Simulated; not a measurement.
Bk XV, 83 electrons, occupied as [Hg] 5f2 6f1 (not the ground configuration).

Method: Dirac Kohn-Sham, PBEsol, spin-unpolarised, spherical densities, point nucleus; open shells are shared between the two j in proportion to 2j + 1; computed with a radial shooting solver on a logarithmic mesh with Libxc functionals.

Energy parts (eV):
part                       energy
total                  -875208.53
kinetic                1110286.96
electron-nucleus      -2273012.12
Hartree                 301419.53
exchange-correlation    -13902.91

Orbitals (lengths in bohr, moments of r in powers of bohr; <r^-3> diverges for s and p1/2):
| orbital | occ. | eigenvalue (eV) | <r^-3> | small-component weight |
|---|---|---|---|---|
| 1s1/2 | 2 | -132236.3 | - | 1.45e-01 |
| 2s1/2 | 2 | -25419.86 | - | 3.45e-02 |
| 2p1/2 | 2 | -24551.73 | - | 3.46e-02 |
| 2p3/2 | 4 | -19551.79 | 42890 | 2.86e-02 |
| 3s1/2 | 2 | -6722.168 | - | 1.19e-02 |
| 3p1/2 | 2 | -6329.509 | - | 1.19e-02 |
| 3p3/2 | 4 | -5161.138 | 10890 | 1.01e-02 |
| 3d3/2 | 4 | -4556.420 | 1949 | 9.99e-03 |
| 3d5/2 | 6 | -4327.154 | 1451 | 9.56e-03 |
| 4s1/2 | 2 | -1958.349 | - | 4.43e-03 |
| 4p1/2 | 2 | -1779.167 | - | 4.32e-03 |
| 4p3/2 | 4 | -1465.662 | 2967 | 3.63e-03 |
| 4d3/2 | 4 | -1185.811 | 504.7 | 3.42e-03 |
| 4d5/2 | 6 | -1129.276 | 365.1 | 3.26e-03 |
| 4f5/2 | 6 | -760.9244 | 93.37 | 2.92e-03 |
| 4f7/2 | 8 | -745.4894 | 86.76 | 2.85e-03 |
| 5s1/2 | 2 | -642.0656 | - | 1.53e-03 |
| 5p1/2 | 2 | -569.0942 | - | 1.43e-03 |
| 5p3/2 | 4 | -487.3561 | 777.7 | 1.20e-03 |
| 5d3/2 | 4 | -379.4360 | 116.9 | 1.02e-03 |
| 5d5/2 | 6 | -366.5056 | 84.18 | 9.68e-04 |
| 6s1/2 | 2 | -276.3265 | - | 5.41e-04 |
| 5f5/2 | 0.857143 | -241.9231 | 15.85 | 6.82e-04 |
| 5f7/2 | 1.14286 | -239.3604 | 14.73 | 6.68e-04 |
| 6f5/2 | 0.428571 | -134.8461 | 5.235 | 2.67e-04 |
| 6f7/2 | 0.571429 | -133.9889 | 4.918 | 2.64e-04 |

The highest occupied level is 6f7/2 at -133.99 eV. Summed over all electrons, <r^2> = 22.92 bohr^2, which gives a Langevin (diamagnetic) susceptibility term of -18.2 x 10^-6 cm^3/mol.

Cost: the run behind this took 0.29 s on one thread (processor not recorded).
